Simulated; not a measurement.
The same path of AlClH₆OSi (10 atoms, charge 0, multiplicity 1) was run twice with different band settings. Lost on the way: Si1–H2, O6–H10. Made: Si1–Cl5, H2–H10.

Level of theory: RKS PBE0-D4/def2-SVP.

Relaxed end points:

```xyz
10
Properties=species:S:1:pos:R:3
Si 0.246 0.077 0.380
H 0.854 0.833 1.513
H 1.138 0.106 -0.799
H -1.131 0.553 0.124
Cl -0.985 -2.024 -1.651
O 0.207 -1.538 1.032
Al -0.344 -3.168 0.077
H 1.017 -3.966 -0.114
H -1.514 -3.729 0.997
H 0.482 -1.623 1.955
```

```xyz
10
Properties=species:S:1:pos:R:3
Si -0.092 -0.622 -0.194
H 1.050 0.912 2.319
H 1.105 0.057 -0.746
H -1.147 0.338 0.211
Cl -0.932 -1.776 -1.808
O 0.197 -1.842 0.838
Al -0.313 -3.423 0.214
H 0.819 -4.339 -0.405
H -1.727 -3.940 0.699
H 1.009 0.154 2.386
```

Common settings: movable images 5; climbing image yes; spring 5.0 eV/Å²; optimiser quadratic models (default); force threshold 0.05 eV/Å; end points relaxed.

| run | start path | iteration limit |
| --- | --- | --- |
| 1 | through a guess of the saddle point | 50 |
| 2 | straight line | 60 |

(1) What does each run give, and how far can it be trusted?

Results:

(1) Run 1: converged after 22 iterations, highest image 1.575 eV above the first end. A vibrational analysis at the climbing image gives one clearly imaginary mode, 1444i cm⁻¹: a first-order saddle point.
Run 2: converged after 12 iterations, highest image 1.575 eV above the first end. Another band between the same ends (5 images) ends at a top of the same energy, where a vibrational analysis finds 1 clearly imaginary mode.
The orbitals stay closed-shell, which can raise the energy where a bond breaks towards radicals; this wasn't checked here.

Wall times: PBE0-D4/def2-SVP relaxation (2 runs, 10 atoms), 20 s to 2 min each; PBE0-D4/def2-SVP vibrational analysis, 2.9 min; PBE0-D4/def2-SVP path search (2 runs, 10 atoms), 4.2 to 7.4 min each. They ran on 2 threads of Intel Xeon Platinum 8259CL (Skylake/Cascade Lake). Launch command: `dft run input.yaml --threads 2 --pin off --max-ram 3072MiB --backend cpu --events-out ev --progress --plain --runs-dir out`. The times give a sense of scale, and aren't a controlled comparison. The hosts were shared, and the program was a development build.
